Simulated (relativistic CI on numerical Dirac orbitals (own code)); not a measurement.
**Line list: Electric-dipole lines, Rf XLIV**

These numbers are calculated, not measured: Dirac-Coulomb-Breit CI, separate exchange-only KLI orbitals for each configuration, model QED, unscaled Slater integrals (own radial code, finite nucleus).

Configurations in the expansion (outside the closed core [Kr]): 4d10 4f14 5s, 4d10 4f14 5p, 4d10 4f14 5d, 4d10 4f13 5s2, 4d10 4f14 5f, 4d10 4f12 5s 5p2, 4d10 4f14 5g, 4d10 4f13 5s 5p, 4d10 4f13 5p2, 4d10 4f12 5s2 5p, 4d10 4f12 5s 5d2, 4d10 4f13 5p 5d, 4d10 4f14 6s, 4d10 4f13 5s 5d, 4d9 4f14 5s2, 4d10 4f12 5s2 5d. Levels of other configurations are missing.

```
λ vac (Å)                         Lower                          Upper   A (s⁻¹)  E lower (eV)  E upper (eV)
   26.898     4d10 4f13 5s2 2F°_7/2 [4]      4d9 4f14 5s2 2D_5/2 [106]  5.29e+12       304.045       764.985
   38.330    4d10 4f13 5s 5p 4D_7/2 [6]   4d10 4f13 5s 5d 4F°_7/2 [58]  1.91e+12       388.533       711.999
   38.512    4d10 4f13 5s 5p 4D_7/2 [6]   4d10 4f13 5s 5d 2H°_9/2 [57]  1.51e+12       388.533       710.467
   38.715    4d10 4f13 5s 5p 2G_7/2 [7]   4d10 4f13 5s 5d 4G°_9/2 [64]  1.57e+12       395.345       715.594
   38.768    4d10 4f13 5p2 2F°_7/2 [16]   4d10 4f13 5p 5d 2F_7/2 [132]  3.84e+12       496.091       815.899
   39.003   4d10 4f13 5s 5p 2G_7/2 [12]   4d10 4f13 5s 5d 2H°_9/2 [79]  3.12e+12       420.001       737.884
   39.038    4d10 4f13 5s 5p 2G_9/2 [8]  4d10 4f13 5s 5d 4H°_11/2 [60]  3.17e+12       395.363       712.962
   39.039    4d10 4f13 5p2 2F°_7/2 [16]   4d10 4f13 5p 5d 2G_9/2 [131]  3.69e+12       496.091       813.685
   39.076    4d10 4f13 5p2 2F°_5/2 [17]   4d10 4f13 5p 5d 4H_7/2 [161]  3.31e+12       521.120       838.409
   39.566      4d10 4f14 5p 2P°_1/2 [2]       4d10 4f14 5d 2D_3/2 [10]  2.61e+12        95.359       408.720
   45.686     4d10 4f13 5s2 2F°_7/2 [4]    4d10 4f13 5s 5p 2F_7/2 [25]  2.25e+12       304.045       575.428
   45.710     4d10 4f13 5s2 2F°_5/2 [5]    4d10 4f13 5s 5p 2F_5/2 [33]  2.25e+12       328.438       599.677
   45.738    4d10 4f13 5s 5p 4D_7/2 [6]     4d10 4f13 5p2 4F°_9/2 [36]  1.14e+12       388.533       659.605
   46.049     4d10 4f13 5s2 2F°_5/2 [5]    4d10 4f13 5s 5p 2G_7/2 [32]  2.18e+12       328.438       597.684
   46.109     4d10 4f13 5s2 2F°_7/2 [4]    4d10 4f13 5s 5p 2G_9/2 [24]  2.19e+12       304.045       572.938
   46.242     4d10 4f13 5s2 2F°_7/2 [4]    4d10 4f13 5s 5p 2D_5/2 [23]  1.97e+12       304.045       572.166
   46.612    4d10 4f13 5s 5p 2G_9/2 [8]    4d10 4f13 5p2 2H°_11/2 [38]  1.03e+12       395.363       661.353
   46.936       4d10 4f14 5s 2S_1/2 [1]       4d10 4f14 5p 2P°_3/2 [3]  1.55e+12         0.000       264.158
   68.602  4d10 4f13 5s 5p 4G_11/2 [18]  4d10 4f13 5s 5d 4H°_13/2 [82]  6.53e+11       558.401       739.132
   70.818      4d10 4f14 5p 2P°_3/2 [3]       4d10 4f14 5d 2D_5/2 [15]  6.75e+11       264.158       439.231
```

Terms are leading LS components. Brackets give the number of a level in order of energy, since labels repeat. The list gives strong lines, with weight on those to low levels, without lines whose two gauges differ by over a factor of 2.5, among the lowest 200 of 1620 levels, so that lines to higher ones, which can be the strongest, are missing. Levels whose partners in the same complex of configurations lie outside the list can be far off, and so can their lines. Rates are taken at the computed energies, electric ones in the length gauge.

At this charge energies of transitions that change n are usually good to better than 1 %, and those within a shell (Δn = 0) to a few per cent.

LS names give the leading component of a level, which can be under half, so a name can repeat, a term be missing and a line seem to break the LS rules.

Time and hardware: the calculation behind this took 2 s (wall time) on one thread (processor not recorded).
